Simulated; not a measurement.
The multiplicity was assumed; other spin states weren't computed. def2 core potentials replace the inner electrons of Ba.

Species: BaSi20 (charge 0, multiplicity 1).

The numbers are results of B3LYP-D3(BJ)/def2-SVP, not measurements. No frequencies were computed at this level.

Input:
```yaml
crystal:
  periodic: [false, false, false]
  atoms:
    - { symbol: Ba, position_ang: [0.0234, -0.0258, 0.0031] }
    - { symbol: Si, position_ang: [1.9551, 1.953, 1.9545] }
    - { symbol: Si, position_ang: [1.9406, 1.9552, -1.9676] }
    - { symbol: Si, position_ang: [1.994, -1.9558, 1.9532] }
    - { symbol: Si, position_ang: [1.958, -1.9648, -1.9695] }
    - { symbol: Si, position_ang: [-1.9588, 1.9624, 1.9543] }
    - { symbol: Si, position_ang: [-1.9453, 1.9556, -1.9587] }
    - { symbol: Si, position_ang: [-1.9394, -1.9526, 1.9517] }
    - { symbol: Si, position_ang: [-1.9567, -1.9527, -1.9396] }
    - { symbol: Si, position_ang: [1.2103, -0.0027, 3.1767] }
    - { symbol: Si, position_ang: [1.2041, -0.0032, -3.1601] }
    - { symbol: Si, position_ang: [-1.2012, 0.0007, 3.1734] }
    - { symbol: Si, position_ang: [-1.2353, 0.01, -3.1785] }
    - { symbol: Si, position_ang: [3.1541, 1.2125, 0.0059] }
    - { symbol: Si, position_ang: [-3.1693, 1.199, -0.0009] }
    - { symbol: Si, position_ang: [3.1703, -1.1962, 0.0064] }
    - { symbol: Si, position_ang: [-3.1629, -1.1991, -0.0032] }
    - { symbol: Si, position_ang: [-0.0063, 3.1734, 1.2147] }
    - { symbol: Si, position_ang: [0.0008, -3.1759, 1.2112] }
    - { symbol: Si, position_ang: [-0.022, 3.1745, -1.2062] }
    - { symbol: Si, position_ang: [-0.0134, -3.1675, -1.2208] }
basis:
  gaussian: { orbitals: def2-svp }
hamiltonian:
  xc: b3lyp
  dispersion: d3bj
relax:
  max_steps: 150
```

Output:

```
[...]
these checks for a lower state are left out or cut short: starts, cluster_reference, orbital_swaps, neighbouring_geometries, increment
3743 factors; integrals over basis functions are off by at most 3.2e-4 eV
mean field evaluation 160: about -158200.8893 eV, gradient 3.1e-5 eV
mean field -158200.88931974 eV, -5813.7754500862 hartree, gradient 3.1e-5 eV, S^2 0.000000; 0 other end points of the search recorded, 0 dependent functions left out
reference -158200.88973297 eV, -5813.7754652722 hartree; 145, 145 occupied and 245, 245 virtual orbitals, 3743 factors
relax step   5: F+E_penalty+E_count = -158207.07502453 eV  Δ(F+E_penalty+E_count) = -3.401e-2 eV  max|allowed force component| = 1.933e-1 eV/Å  Δτ_max = 0.1544 Å  (58 SCF iters, accepted)
these checks for a lower state are left out or cut short: starts, cluster_reference, orbital_swaps, neighbouring_geometries, increment
3743 factors; integrals over basis functions are off by at most 2.9e-4 eV
mean field -158200.99178132 eV, -5813.7792154798 hartree, gradient 3.5e-5 eV, S^2 0.000000; 0 other end points of the search recorded, 0 dependent functions left out
reference -158200.99219296 eV, -5813.7792306073 hartree; 145, 145 occupied and 245, 245 virtual orbitals, 3743 factors
relax step   6: F+E_penalty+E_count = -158207.10725751 eV  Δ(F+E_penalty+E_count) = -3.223e-2 eV  max|allowed force component| = 1.204e-1 eV/Å  Δτ_max = 0.0591 Å  (53 SCF iters, accepted)
these checks for a lower state are left out or cut short: starts, cluster_reference, orbital_swaps, neighbouring_geometries, increment
3743 factors; integrals over basis functions are off by at most 2.8e-4 eV
mean field -158200.97883035 eV, -5813.7787395406 hartree, gradient 1.8e-5 eV, S^2 0.000000; 0 other end points of the search recorded, 0 dependent functions left out
reference -158200.97924227 eV, -5813.7787546781 hartree; 145, 145 occupied and 245, 245 virtual orbitals, 3743 factors
relax step   7: F+E_penalty+E_count = -158207.13326130 eV  Δ(F+E_penalty+E_count) = -2.600e-2 eV  max|allowed force component| = 1.090e-1 eV/Å  Δτ_max = 0.0535 Å  (56 SCF iters, accepted)
these checks for a lower state are left out or cut short: starts, cluster_reference, orbital_swaps, neighbouring_geometries, increment
3743 factors; integrals over basis functions are off by at most 2.5e-4 eV
mean field -158200.77383592 eV, -5813.7712061341 hartree, gradient 1.6e-5 eV, S^2 0.000000; 0 other end points of the search recorded, 0 dependent functions left out
reference -158200.77425052 eV, -5813.7712213705 hartree; 145, 145 occupied and 245, 245 virtual orbitals, 3743 factors
relax step   8: F+E_penalty+E_count = -158207.05899517 eV  Δ(F+E_penalty+E_count) = +7.427e-2 eV  max|allowed force component| = 4.250e-1 eV/Å  Δτ_max = 0.1978 Å  (58 SCF iters, rejected (line search))
these checks for a lower state are left out or cut short: starts, cluster_reference, orbital_swaps, neighbouring_geometries, increment
3743 factors; integrals over basis functions are off by at most 2.6e-4 eV
mean field evaluation 192: about -158200.9943 eV, gradient 6.7e-4 eV
mean field -158200.99425593 eV, -5813.7793064200 hartree, gradient 1.7e-5 eV, S^2 0.000000; 0 other end points of the search recorded, 0 dependent functions left out
reference -158200.99466738 eV, -5813.7793215406 hartree; 145, 145 occupied and 245, 245 virtual orbitals, 3743 factors
relax step   9: F+E_penalty+E_count = -158207.16505364 eV  Δ(F+E_penalty+E_count) = -3.179e-2 eV  max|allowed force component| = 8.856e-2 eV/Å  Δτ_max = 0.0775 Å  (57 SCF iters, accepted)
these checks for a lower state are left out or cut short: starts, cluster_reference, orbital_swaps, neighbouring_geometries, increment
3743 factors; integrals over basis functions are off by at most 2.3e-4 eV
mean field -158200.98917977 eV, -5813.7791198747 hartree, gradient 2.6e-5 eV, S^2 0.000000; 0 other end points of the search recorded, 0 dependent functions left out
reference -158200.98959112 eV, -5813.7791349913 hartree; 145, 145 occupied and 245, 245 virtual orbitals, 3743 factors
relax step  10: F+E_penalty+E_count = -158207.18460143 eV  Δ(F+E_penalty+E_count) = -1.955e-2 eV  max|allowed force component| = 1.239e-1 eV/Å  Δτ_max = 0.1000 Å  (58 SCF iters, accepted)
these checks for a lower state are left out or cut short: starts, cluster_reference, orbital_swaps, neighbouring_geometries, increment
3743 factors; integrals over basis functions are off by at most 2.4e-4 eV
mean field -158200.98400267 eV, -5813.7789296197 hartree, gradient 2.4e-5 eV, S^2 0.000000; 0 other end points of the search recorded, 0 dependent functions left out
reference -158200.98441417 eV, -5813.7789447423 hartree; 145, 145 occupied and 245, 245 virtual orbitals, 3743 factors
relax step  11: F+E_penalty+E_count = -158207.18931532 eV  Δ(F+E_penalty+E_count) = -4.714e-3 eV  max|allowed force component| = 5.983e-2 eV/Å  Δτ_max = 0.0290 Å  (51 SCF iters, accepted)
these checks for a lower state are left out or cut short: starts, cluster_reference, orbital_swaps, neighbouring_geometries, increment
3743 factors; integrals over basis functions are off by at most 2.3e-4 eV
mean field -158200.99251334 eV, -5813.7792423810 hartree, gradient 2.6e-5 eV, S^2 0.000000; 0 other end points of the search recorded, 0 dependent functions left out
reference -158200.99292464 eV, -5813.7792574961 hartree; 145, 145 occupied and 245, 245 virtual orbitals, 3743 factors
relax step  12: F+E_penalty+E_count = -158207.19535169 eV  Δ(F+E_penalty+E_count) = -6.036e-3 eV  max|allowed force component| = 1.175e-1 eV/Å  Δτ_max = 0.0788 Å  (57 SCF iters, accepted)
these checks for a lower state are left out or cut short: starts, cluster_reference, orbital_swaps, neighbouring_geometries, increment
3743 factors; integrals over basis functions are off by at most 2.3e-4 eV
mean field evaluation 224: about -158200.9264 eV, gradient 8.5e-3 eV
mean field -158200.92643173 eV, -5813.7768139269 hartree, gradient 5.4e-5 eV, S^2 0.000000; 0 other end points of the search recorded, 0 dependent functions left out
reference -158200.92684468 eV, -5813.7768291024 hartree; 145, 145 occupied and 245, 245 virtual orbitals, 3743 factors
relax step  13: F+E_penalty+E_count = -158207.20640441 eV  Δ(F+E_penalty+E_count) = -1.105e-2 eV  max|allowed force component| = 3.232e-1 eV/Å  Δτ_max = 0.1722 Å  (60 SCF iters, accepted)
these checks for a lower state are left out or cut short: starts, cluster_reference, orbital_swaps, neighbouring_geometries, increment
3743 factors; integrals over basis functions are off by at most 2.4e-4 eV
mean field -158200.98330181 eV, -5813.7789038637 hartree, gradient 1.7e-5 eV, S^2 0.000000; 0 other end points of the search recorded, 0 dependent functions left out
reference -158200.98371501 eV, -5813.7789190483 hartree; 145, 145 occupied and 245, 245 virtual orbitals, 3743 factors
relax step  14: F+E_penalty+E_count = -158207.23795109 eV  Δ(F+E_penalty+E_count) = -3.155e-2 eV  max|allowed force component| = 2.314e-1 eV/Å  Δτ_max = 0.0462 Å  (59 SCF iters, accepted)
these checks for a lower state are left out or cut short: starts, cluster_reference, orbital_swaps, neighbouring_geometries, increment
3743 factors; integrals over basis functions are off by at most 2.4e-4 eV
mean field -158200.72282839 eV, -5813.7693316422 hartree, gradient 2.1e-5 eV, S^2 0.000000; 0 other end points of the search recorded, 0 dependent functions left out
reference -158200.72324657 eV, -5813.7693470098 hartree; 145, 145 occupied and 245, 245 virtual orbitals, 3743 factors
relax step  15: F+E_penalty+E_count = -158207.17976039 eV  Δ(F+E_penalty+E_count) = +5.819e-2 eV  max|allowed force component| = 6.178e-1 eV/Å  Δτ_max = 0.2000 Å  (55 SCF iters, rejected (line search))
these checks for a lower state are left out or cut short: starts, cluster_reference, orbital_swaps, neighbouring_geometries, increment
3743 factors; integrals over basis functions are off by at most 2.3e-4 eV
mean field -158200.94938001 eV, -5813.7776572604 hartree, gradient 3.6e-5 eV, S^2 0.000000; 0 other end points of the search recorded, 0 dependent functions left out
reference -158200.94979417 eV, -5813.7776724806 hartree; 145, 145 occupied and 245, 245 virtual orbitals, 3743 factors
relax step  16: F+E_penalty+E_count = -158207.25482024 eV  Δ(F+E_penalty+E_count) = -1.687e-2 eV  max|allowed force component| = 1.295e-1 eV/Å  Δτ_max = 0.0686 Å  (51 SCF iters, accepted)
these checks for a lower state are left out or cut short: starts, cluster_reference, orbital_swaps, neighbouring_geometries, increment
3743 factors; integrals over basis functions are off by at most 2.4e-4 eV
mean field evaluation 256: about -158200.8690 eV, gradient 2.7e-3 eV
mean field -158200.86900885 eV, -5813.7747036750 hartree, gradient 1.7e-5 eV, S^2 0.000000; 0 other end points of the search recorded, 0 dependent functions left out
reference -158200.86942482 eV, -5813.7747189616 hartree; 145, 145 occupied and 245, 245 virtual orbitals, 3743 factors
relax step  17: F+E_penalty+E_count = -158207.25931642 eV  Δ(F+E_penalty+E_count) = -4.496e-3 eV  max|allowed force component| = 4.977e-1 eV/Å  Δτ_max = 0.1000 Å  (58 SCF iters, accepted)
these checks for a lower state are left out or cut short: starts, cluster_reference, orbital_swaps, neighbouring_geometries, increment
3743 factors; integrals over basis functions are off by at most 2.4e-4 eV
mean field -158200.93233830 eV, -5813.7770309892 hartree, gradient 3.6e-5 eV, S^2 0.000000; 0 other end points of the search recorded, 0 dependent functions left out
reference -158200.93275361 eV, -5813.7770462517 hartree; 145, 145 occupied and 245, 245 virtual orbitals, 3743 factors
relax step  18: F+E_penalty+E_count = -158207.28320267 eV  Δ(F+E_penalty+E_count) = -2.389e-2 eV  max|allowed force component| = 3.934e-2 eV/Å  Δτ_max = 0.0441 Å  (50 SCF iters, accepted)
these checks for a lower state are left out or cut short: starts, cluster_reference, orbital_swaps, neighbouring_geometries, increment
3743 factors; integrals over basis functions are off by at most 2.4e-4 eV
mean field -158200.92077387 eV, -5813.7766060044 hartree, gradient 1.5e-5 eV, S^2 0.000000; 0 other end points of the search recorded, 0 dependent functions left out
reference -158200.92118939 eV, -5813.7766212743 hartree; 145, 145 occupied and 245, 245 virtual orbitals, 3743 factors
relax step  19: F+E_penalty+E_count = -158207.28407304 eV  Δ(F+E_penalty+E_count) = -8.704e-4 eV  max|allowed force component| = 1.786e-2 eV/Å  Δτ_max = 0.0124 Å  (52 SCF iters, accepted)
these checks for a lower state are left out or cut short: starts, cluster_reference, orbital_swaps, neighbouring_geometries, increment
3743 factors; integrals over basis functions are off by at most 2.3e-4 eV
mean field -158200.92465253 eV, -5813.7767485423 hartree, gradient 2.3e-5 eV, S^2 0.000000; 0 other end points of the search recorded, 0 dependent functions left out
reference -158200.92506796 eV, -5813.7767638091 hartree; 145, 145 occupied and 245, 245 virtual orbitals, 3743 factors
relax step  20: F+E_penalty+E_count = -158207.28422002 eV  Δ(F+E_penalty+E_count) = -1.470e-4 eV  max|allowed force component| = 3.079e-3 eV/Å  Δτ_max = 0.0035 Å  (51 SCF iters, accepted)
3743 factors; integrals over basis functions are off by at most 2.3e-4 eV
mean field evaluation 288: about -158200.7955 eV, gradient 1.4e0 eV
mean field evaluation 320: about -158200.6316 eV, gradient 7.4e0 eV
mean field -158200.92465253 eV, -5813.7767485423 hartree, gradient 2.3e-5 eV, S^2 0.000000; 5 other end points of the search recorded, 0 dependent functions left out
reference -158200.92506796 eV, -5813.7767638091 hartree; 145, 145 occupied and 245, 245 virtual orbitals, 3743 factors
Total energy: -158207.28463545 eV, -5814.0104736037 hartree
Atom 0 at     0.000271    -0.000326    -0.000036 Å, force    -0.002031     0.001544    -0.000163 eV/Å
Atom 1 at     1.747982     1.834248     1.818939 Å, force     0.000113     0.000751    -0.001175 eV/Å
Atom 2 at     1.873090     1.882002    -1.880898 Å, force    -0.000282    -0.000010    -0.000206 eV/Å
Atom 3 at     2.064873    -2.063534     2.046050 Å, force    -0.000378     0.002487     0.000956 eV/Å
Atom 4 at     2.088542    -2.076501    -2.090583 Å, force     0.001930     0.000138    -0.001002 eV/Å
Atom 5 at    -2.088637     2.077105     2.090286 Å, force    -0.001748    -0.000579     0.000414 eV/Å
Atom 6 at    -2.064498     2.062496    -2.046295 Å, force    -0.000373     0.001060     0.000425 eV/Å
Atom 7 at    -1.872768    -1.881484     1.880880 Å, force     0.001213    -0.000283     0.001647 eV/Å
Atom 8 at    -1.748460    -1.834337    -1.818870 Å, force     0.001691    -0.000101     0.000951 eV/Å
Atom 9 at     1.272727     0.008256     3.329438 Å, force     0.001150    -0.001306    -0.000400 eV/Å
Atom 10 at     1.107587    -0.062774    -2.914915 Å, force     0.001261    -0.000173    -0.000063 eV/Å
Atom 11 at    -1.107679     0.063617     2.914844 Å, force    -0.001401    -0.003079     0.000213 eV/Å
Atom 12 at    -1.272998    -0.008253    -3.329433 Å, force     0.000100     0.000034     0.000240 eV/Å
Atom 13 at     3.038571     1.164552    -0.004050 Å, force     0.000044    -0.000894     0.000985 eV/Å
Atom 14 at    -2.893612     1.162384     0.037893 Å, force    -0.000907    -0.000320     0.000263 eV/Å
Atom 15 at     2.894049    -1.162628    -0.037978 Å, force     0.000476     0.000721    -0.000963 eV/Å
Atom 16 at    -3.038652    -1.164593     0.004260 Å, force    -0.000347     0.000678    -0.000335 eV/Å
Atom 17 at     0.003843     3.374972     1.287633 Å, force     0.002493     0.000124    -0.000556 eV/Å
Atom 18 at     0.038270    -2.934436     1.057962 Å, force    -0.002039     0.001519     0.000089 eV/Å
Atom 19 at    -0.038183     2.933839    -1.057644 Å, force     0.000521    -0.000510    -0.000893 eV/Å
Atom 20 at    -0.004216    -3.374606    -1.287483 Å, force    -0.001483    -0.001801    -0.000427 eV/Å
Dipole moment:    -0.000431     0.000320    -0.000025 e Å
```

Cost: very roughly 2.8 core-hours.
